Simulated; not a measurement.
A set of 12 reactions (ligand exchange), with CCSD(T)/CBS values in kJ/mol:

| reaction | ΔE |
| --- | --- |
| `[AlH2][CH2]CI` + NH₃ → `[NH2][AlH2]` + `CCI` | -108.4 |
| `C[Si](N)(O)O[SiH3]` + HBr → `C[Si](N)(O)Br` + `O[SiH3]` | 23.9 |
| `CC[SiH](Cl)O[SiH3]` + CH₃OH → `CC[SiH](Cl)OC` + `O[SiH3]` | 16.3 |
| `[BH2][Al]1[SiH2][S]1` + `C1N[SiH2]1` → `BN1C[SiH2]1` + `[AlH]1[SiH2][S]1` | -158.2 |
| `C[SiH]([GeH3])C#N` + `O[SiH](Cl)Cl` → `Cl[SiH](Cl)[O][GeH3]` + `C[SiH2]C#N` | -25.6 |
| `O[SiH](S)Cl` + `C[SiH](O)O` → `C[Si@@H](O)O[Si@H](O)Cl` + H₂S | -76.3 |
| `C[O][Y]([NH2])[O]C` + CH₃OH → `C[O][Y]([O]C)[O]C` + NH₃ | -80.2 |
| `O[SiH2]C[SiH](O)F` + HCl → `O[SiH2]C[SiH](O)Cl` + H–F | 42.8 |
| `[NH2][SnH]([OH])[CH]=O` + HI → `O=[CH][SnH]([OH])[I]` + NH₃ | -119.2 |
| `C=N[Si](N)(O)F` + H–F → `N[Si](O)(F)F` + `C=N` | -105.8 |
| `[SiH3]C([SiH3])(Cl)Cl` + `O[SiH2][SiH3]` → `[SiH3]O[SiH2][SiH3]` + `[SiH3]C(Cl)Cl` | -106.4 |
| `O[Si]Br` + `[SiH3]N[SiH3]` → `[SiH3]N([SiH3])[Si]Br` + H₂O | 24.4 |

Calculated with an electronic-structure code (gas phase, PBE0-D4/def2-TZVP geometries, no zero-point term in ΔE). CCSD(T)/CBS adds triple-zeta CCSD(T) − MP2 to the extrapolated MP2 energy (def2 sets, frozen cores). This one scheme is used for every species. DFT in def2-TZVPP. B3LYP here is the variant with VWN-RPA as its local correlation; programs differ in this. def2 core potentials past Kr. For Br, Ge, I, Sn, Y outer-core shells are correlated without core-valence functions, which leaves a few kJ/mol of doubt a bond. Scalar relativity is left out up to krypton. Each species was taken in one conformer, which may not be the lowest.

(1) Give the mean, mean absolute and largest difference (level minus CCSD(T)/CBS, kJ/mol) for: PBE-D4, PBE0-D4, B3LYP-D4, ωB97M-V, B2PLYP, r2SCAN, PBE0, B3LYP, MP2/def2-TZVPP, SCS-MP2/def2-TZVPP, CCSD/def2-TZVPP, CCSD(T)/def2-TZVPP, SCS-MP2/def2-QZVPP, MP2/CBS(def2). (Estimate.)

The largest T1 diagnostic in the set is 0.016, for `[BH2][Al]1[SiH2][S]1` (customary mark 0.02).

CCSD(T)/CBS is a level of theory with its own doubt, and the functionals carry their triple-zeta basis error, so these figures describe this set and don't rank the functionals.

Answers

(1) The calculation gave: 
```json
{"level": "PBE-D4", "mean": "4.1", "mean absolute": "8.0", "largest": "18.5"}
{"level": "PBE0-D4", "mean": "2.3", "mean absolute": "5.3", "largest": "13.3"}
{"level": "B3LYP-D4", "mean": "-0.1", "mean absolute": "3.3", "largest": "9.4"}
{"level": "ωB97M-V", "mean": "0.4", "mean absolute": "2.9", "largest": "10.8"}
{"level": "B2PLYP", "mean": "-0.1", "mean absolute": "5.5", "largest": "18.3"}
{"level": "r2SCAN", "mean": "1.0", "mean absolute": "4.0", "largest": "12.7"}
{"level": "PBE0", "mean": "3.0", "mean absolute": "5.9", "largest": "14.4"}
{"level": "B3LYP", "mean": "1.4", "mean absolute": "6.6", "largest": "29.1"}
{"level": "MP2/def2-TZVPP", "mean": "-1.5", "mean absolute": "2.9", "largest": "-9.3"}
{"level": "SCS-MP2/def2-TZVPP", "mean": "-1.5", "mean absolute": "5.3", "largest": "-13.7"}
{"level": "CCSD/def2-TZVPP", "mean": "0.8", "mean absolute": "5.4", "largest": "12.8"}
{"level": "CCSD(T)/def2-TZVPP", "mean": "1.1", "mean absolute": "3.3", "largest": "12.9"}
{"level": "SCS-MP2/def2-QZVPP", "mean": "-2.2", "mean absolute": "3.9", "largest": "-12.7"}
{"level": "MP2/CBS(def2)", "mean": "-2.6", "mean absolute": "4.5", "largest": "-9.1"}
```

Wall-clock times of runs on species here (2 to 16 atoms): PBE-D4/def2-TZVPP single point (43 runs), 0.2 to 16 s each on 2 to 4 threads, plus one NVIDIA H100 GPU for 9 of the runs; B3LYP-D4/def2-TZVPP single point (43 runs), 0.25 to 15 s each on 2 to 4 threads, plus one NVIDIA H100 GPU for 9 of the runs; wB97M-V/def2-TZVPP single point (43 runs), 0.55 to 30 s each on 2 to 4 threads, plus one NVIDIA H100 GPU for 9 of the runs; CCSD(T)/def2-QZVPP single point (13 runs), 0.75 s to 2.4 min each on 2 to 3 threads, plus one NVIDIA H100 GPU for 3 of the runs; CCSD(T)/def2-TZVPP single point (43 runs), 0.25 s to 5.4 min each on 2 to 4 threads, plus one NVIDIA H100 GPU for 14 of the runs; PBE0-D4/def2-TZVP vibrational analysis (32 runs), 0.8 s to 5.5 min each on 2 to 4 threads, plus one NVIDIA H100 GPU for 3 of the runs. They ran on various AMD EPYC, Arm Neoverse and Intel Xeon processors (where recorded). Some hosts and some GPUs were shared, and the program was a development build.
